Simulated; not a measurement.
Problem. The mean radii <r> (bohr) of the occupied orbitals of an atom or ion are listed with their occupations. All-electron calculation, scalar-relativistic Kohn-Sham, PBE, spin-polarised, spherical densities, point nucleus. Program: a radial shooting solver on a logarithmic mesh with Libxc functionals.

orbital  occ.       <r>
1s up       1  0.009354
1s down     1  0.009354
2s up       1   0.03942
2s down     1   0.03942
2p up       3   0.04060
2p down     3   0.04060
3s up       1    0.1035
3s down     1    0.1035
3p up       3    0.1145
3p down     3    0.1145
3d up       5    0.1060
3d down     5    0.1060
4s up       1    0.2208
4s down     1    0.2208
4p up       3    0.2511
4p down     3    0.2511
4d up       5    0.2595
4d down     5    0.2595
4f up       7    0.2459
4f down     7    0.2459
5s up       1    0.4347
5s down     1    0.4347
5p up       3    0.5084
5p down     3    0.5084
5d up       5    0.5720
5d down     5    0.5720
6s up       1    0.8772
6s down     1    0.8773
5f up       7    0.6727
5f down     7    0.6727
6p up       3     1.106
6p down     3     1.106
6d up       5     1.554
6d down     5     1.538
7s up       1     2.162
7s down     1     2.134
7p up       2     3.566

Name the element and its charge. Open shells, if any, are filled with parallel spins first.

Solution. Z = 114, flerovium, charge 0: Fl in [Rn] 5f14 6d10 7s2 7p2. The 1s radius gives Z: for a bare nucleus <r> = (2 gamma + 1)/(2Z) with gamma = sqrt(1 - (Z/c)^2), 0.009254 bohr for Z = 114, and screening makes it slightly larger (0.009354 here). The occupations add up to 114, and the charge is Z minus that.

Run time: the calculation behind this needed 0.6 s of wall time on one thread (processor not recorded).
